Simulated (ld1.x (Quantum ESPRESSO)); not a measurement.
**Logarithmic derivatives: hafnium (Hf), PAW**

ld1.x (Quantum ESPRESSO) 7.5 input, shortened:

```
&input
   title='Hf', zed=72., rel=2, dft='PBE', iswitch=3,
   config='[Xe] 4f14 5d2 6s1 6p0', rel_dist='average'
 /
 &inputp
   pseudotype=3, lpaw=.true., tm=.true., lloc=-2, rcloc=1.70,
   nlcc=.true., new_core_ps=.true., rcore=0.60,
   which_augfun='BESSEL', rmatch_augfun=0.90
 /
8
6S  1  0   1.00   0.00  2.00  2.70  0.0
6S  1  0   0.00   1.00  2.00  2.70  0.0
6P  2  1   0.00   0.00  2.90  3.15  0.0
6P  2  1   0.00   0.10  2.90  3.15  0.0
5D  3  2   2.00   0.00  1.50  1.90  0.0
5D  3  2   0.00   0.90  1.50  1.90  0.0
4F  4  3  14.00   0.00  1.05  1.15  0.0
4F  4  3   0.00  -1.00  1.05  1.15  0.0
 &test
   configts(1)='4f14 5d2 6s1 6p0'
 /
```

Open shells are filled in proportion to 2j + 1 (rel_dist='average').

The phase is arctan(r·u′/u) with u = r·R(r), unwrapped; energies in Ry, scanned from -4 to 5 Ry. A pole is an energy at which the radial function vanishes at the test radius. The pseudo phase is shifted by a multiple of π to meet the all-electron one at the reference energy, and phase errors are pseudo minus all-electron; the curves can meet again beyond the range given. Levels narrower than the energy grid can be missing from the lists of poles.

```json
{"channel": "s", "radius (bohr)": "3.42", "reference energy (Ry)": "-0.81", "poles, all-electron": "0.14", "poles, pseudo": "0.14, 4.92", "unbroken range about the reference energy with phases within 0.05 rad": "below 2.5", "phase error 1 Ry above the reference energy (rad)": "-0.000"}
{"channel": "p1/2", "radius (bohr)": "3.42", "reference energy (Ry)": "-0.50", "poles, all-electron": "-3.52, 0.96", "poles, pseudo": "0.91, 1.23", "unbroken range about the reference energy with phases within 0.05 rad": "-3.5 to 1.1", "phase error 1 Ry above the reference energy (rad)": "-0.001"}
{"channel": "p3/2", "radius (bohr)": "3.42", "reference energy (Ry)": "-0.45", "poles, all-electron": "-2.94, 1.26", "poles, pseudo": "1.28", "unbroken range about the reference energy with phases within 0.05 rad": "-1.1 to 3.2", "phase error 1 Ry above the reference energy (rad)": "+0.000"}
{"channel": "d3/2", "radius (bohr)": "3.42", "reference energy (Ry)": "-0.70", "poles, all-electron": "-0.46, 3.02", "poles, pseudo": "-0.46, 3.02", "unbroken range about the reference energy with phases within 0.05 rad": "the whole range", "phase error 1 Ry above the reference energy (rad)": "+0.000"}
{"channel": "d5/2", "radius (bohr)": "3.42", "reference energy (Ry)": "-0.66", "poles, all-electron": "-0.40, 3.11", "poles, pseudo": "-0.40, 3.11", "unbroken range about the reference energy with phases within 0.05 rad": "the whole range", "phase error 1 Ry above the reference energy (rad)": "+0.000"}
{"channel": "f7/2", "radius (bohr)": "3.42", "reference energy (Ry)": "-1.69", "poles, all-electron": "1.94", "poles, pseudo": "1.95", "unbroken range about the reference energy with phases within 0.05 rad": "below 3.5", "phase error 1 Ry above the reference energy (rad)": "+0.000"}
```

The ghost test of this file was not conclusive.

Phases in the p1/2 channel:

```
E (Ry)  all-electron   pseudo
 -4.00         1.400   -1.736
 -3.52        -1.615   -1.750
 -3.04        -1.763   -1.769
 -2.56        -1.792   -1.795
 -2.08        -1.832   -1.834
 -1.60        -1.901   -1.902
 -1.12        -2.054   -2.055
 -0.64        -2.641   -2.641
 -0.16        -4.149   -4.149
  0.32        -4.552   -4.552
  0.80        -4.684   -4.688
  1.28        -4.762   -7.872
  1.76        -4.830   -7.950
  2.24        -4.918   -8.023
  2.72        -5.093   -8.142
  3.20        -5.790   -8.473
  3.68        -7.264   -9.931
  4.16        -7.604  -10.654
  4.64        -7.716  -10.826
```

Timing: the calculation behind this took 2.9 s of wall time on one thread (processor not recorded).
